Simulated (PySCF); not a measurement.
CuF, charge +1, doublet, geometry from GFN2-xTB (such geometries of metal compounds can be far from the true shape) (the multiplicity is a formal guess); MN15/6-31G** (PySCF).

A correct input:

The PySCF input:
```python
from pyscf import gto, scf, dft

mol = gto.M(
    atom='''
Cu   -0.00000000   -0.00000000   -0.40706850
F     0.00000000    0.00000000    1.31166518
''',
    basis='6-31g**',
    charge=1,
    spin=1,
    verbose=4,
)

mf = dft.UKS(mol)
mf.xc = 'mn15'
mf.kernel()
```

It converges to -1739.82953 Eh.

Edit:
```diff
     charge=1,
-    spin=1,
+    spin=2,
 )
```

Task: Predict the outcome of the edited job.

Result: spin was given the multiplicity 2S+1, but PySCF reads 2S. The program stops before any SCF cycle: `RuntimeError: Electron number 37 and spin 2 are not consistent`.

Edit:
```diff
     atom='''
-Cu   -0.00000000   -0.00000000   -0.40706850
+Cu   -0.00000000   -0.00000000
```

Task: Predict the outcome of the edited job.

Result: The z coordinate of atom 1 was lost. The program stops before any SCF cycle: `ValueError: Zmatrix format error at L1 F     0.00000000    0.00000000    1.31166518`.

Edit:
```diff
 mf = dft.UKS(mol)
-mf.xc = 'mn15'
+mf.func = 'mn15'
 mf.kernel()
```

Task: What happens when this is run?

Result: The functional was set on a name that is no attribute, so the default LDA ran. The run doesn't converge: `SCF not converged.`.

Edit:
```diff
 mf.xc = 'mn15'
+mf.max_cycles = 200
+mf.conv_tol = 1e-2
 mf.kernel()
```

Task: Predict the outcome of the edited job.

Result: mf.max_cycles is no attribute (max_cycle is), and conv_tol is loose. The run ends without an error, but with the wrong result: -1739.82686 Eh against -1739.82953 Eh for the correct input (1.68 kcal/mol).
